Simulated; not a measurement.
Results of a calculation; reference values are marked as such.
Problem. Species: the dubnium ion Db2+. Configuration: [Rn] 5f14 6d2 7s0.75 7d0.25 (fractional occupations, a model configuration). Code: a radial shooting solver on a logarithmic mesh with Libxc functionals. Model: Dirac Kohn-Sham, PBEsol, spin-unpolarised, spherical densities, point nucleus; open shells fill j = l - 1/2 first. Some entries of the table are withheld. Estimate them.

orbital,occ.,eigenvalue (eV),r(max) (bohr)
1s1/2,2,-161782.7,0.006167
2s1/2,2,-31889.83,0.03896
2p1/2,2,-30844.39,0.02652
2p3/2,4,-23254.81,0.03735
3s1/2,2,-8388.109,0.1113
3p1/2,2,-7919.995,(1)
3p3/2,4,-6111.449,(2)
3d3/2,4,-5424.294,0.09370
3d5/2,6,-5092.570,0.09904
4s1/2,2,-2312.141,0.2465
4p1/2,2,-2094.879,0.2416
4p3/2,4,-1593.173,0.2810
4d3/2,4,-1265.889,0.2672
4d5/2,6,-1180.042,0.2778
4f5/2,6,-748.8606,0.2295
4f7/2,8,-724.3430,0.2340
5s1/2,2,-567.9517,0.4964
5p1/2,2,-476.1061,(3)
5p3/2,4,-340.1955,(4)
5d3/2,4,-209.7725,0.6089
5d5/2,6,-190.0556,0.6321
6s1/2,2,-101.8274,1.022
6p1/2,2,-72.8633,1.095
6p3/2,4,-49.9373,1.308
5f5/2,6,-42.8860,0.7162
5f7/2,8,-39.5495,0.7314
7s1/2,0.75,-21.2377,(5)
6d3/2,2,-20.1741,1.700
6d5/2,0,-18.6599,1.801
7p1/2,0,-15.3153,2.871
7p3/2,0,-12.5033,3.445
7d3/2,0.25,-6.9821,5.287
7d5/2,0,-6.7597,5.509
6f5/2,0,-5.2151,5.288
6f7/2,0,-5.1947,5.334

Solution. 
(1) 3p1/2 r(max) (bohr): 0.1021
(2) 3p3/2 r(max) (bohr): 0.1233
(3) 5p1/2 r(max) (bohr): 0.5047
(4) 5p3/2 r(max) (bohr): 0.5815
(5) 7s1/2 r(max) (bohr): 2.457

Time and hardware: the calculation behind this needed 0.25 s (wall time) on one thread of Arm Neoverse V2. The host was shared with other jobs.
